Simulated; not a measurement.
Consider the redistribution: `CO[SiH2]CCl` + `Cl[SiH2][NH][GeH3]` → `CO[SiH2][NH][GeH3]` + `ClC[SiH2]Cl`.

Gas-phase electronic energies from the program, PBE0-D4/def2-TZVP geometries. CCSD(T)/CBS adds triple-zeta CCSD(T) − MP2 to the extrapolated MP2 energy (def2 sets, frozen cores). Functionals use def2-TZVPP. For Ge outer-core shells are correlated without core-valence functions, which leaves a few kJ/mol of doubt a bond. Scalar relativity is left out up to krypton. One conformer a species, not always the lowest.

```json
{"level": "PBE-D4", "ΔE (kcal/mol)": "0.0", "difference from CCSD(T)/CBS": "0.0"}
{"level": "r2SCAN-D4", "ΔE (kcal/mol)": "-0.2", "difference from CCSD(T)/CBS": "-0.2"}
{"level": "PBE0-D4", "ΔE (kcal/mol)": "0.0", "difference from CCSD(T)/CBS": "0.0"}
{"level": "ωB97M-V", "ΔE (kcal/mol)": "0.0", "difference from CCSD(T)/CBS": "0.0"}
{"level": "CCSD/def2-TZVPP", "ΔE (kcal/mol)": "-0.2", "difference from CCSD(T)/CBS": "-0.2"}
{"level": "CCSD(T)/def2-TZVPP", "ΔE (kcal/mol)": "-0.2", "difference from CCSD(T)/CBS": "-0.2"}
{"level": "HF/def2-QZVPP", "ΔE (kcal/mol)": "-0.3", "difference from CCSD(T)/CBS": "-0.3"}
{"level": "SCS-MP2/def2-QZVPP", "ΔE (kcal/mol)": "0.0", "difference from CCSD(T)/CBS": "0.0"}
{"level": "HF/CBS(def2)", "ΔE (kcal/mol)": "-0.3", "difference from CCSD(T)/CBS": "-0.3"}
{"level": "CCSD/CBS(def2)", "ΔE (kcal/mol)": "0.0", "difference from CCSD(T)/CBS": "0.0"}
{"level": "CCSD(T)/CBS", "ΔE (kcal/mol)": "0.0", "difference from CCSD(T)/CBS": "0"}
```

Largest T1 diagnostic among the species: 0.011.

CCSD(T)/CBS has its own doubt, a few kJ/mol and more with outer-core shells, so smaller differences from it don't rank the levels.

Wall-clock times of runs on species here (8 to 14 atoms): PBE-D4/def2-TZVPP single point (4 runs), 2.6 to 9 s each on 2 to 4 threads, plus one NVIDIA H100 GPU for one of the runs; PBE0-D4/def2-TZVP vibrational analysis (3 runs), 2.3 to 4 min each on 2 to 4 threads. They ran on various AMD EPYC, Arm Neoverse and Intel Xeon processors. The hosts and some GPUs were shared, so the times are rough. The program was a development build.
